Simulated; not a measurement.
Values are calculated unless marked as measured or tabulated.
Correlation energies from several functionals, in hartree. Species: Cl6+ [Ne] 3s1; Am [Rn] 5f7 7s2; Mg [Ne] 3s2; Mg11+ 1s1. Level of theory: non-relativistic Kohn-Sham, PBE, spin-polarised, spherical densities, point nucleus (a radial shooting solver on a logarithmic mesh with Libxc functionals). Every spin shell is full or empty, so the densities are truly spherical. Functionals are evaluated on that one density, not self-consistently.

functional	Cl6+	Am	Mg	Mg11+
PW92	-0.98569	-10.017	-0.88764	-0.052369
VWN5	-0.99066	-10.056	-0.89176	-0.052289
PBE	-0.41750	-5.9723	-0.40910	-0.0061312
PBEsol	-0.49611	-6.6658	-0.48341	-0.0087150
LYP	-0.48130	-5.1573	-0.46060	0
P86	-0.48451	-6.7025	-0.46327	-0.0091764
AM05	-0.89078	-9.4709	-0.79815	-0.045675
TPSS	-0.41904	-5.9702	-0.41362	0
SCAN	-0.41666	-6.0411	-0.41072	0
B95	-0.52509	-7.4560	-0.46904	0
Tao-Mo	-0.38002	-5.8558	-0.36884	0

Run times: 4 timed runs behind this took 0.04 to 0.33 s of wall time each, on one thread of Arm Neoverse V2. The hosts were shared with other jobs, which can slow a run.
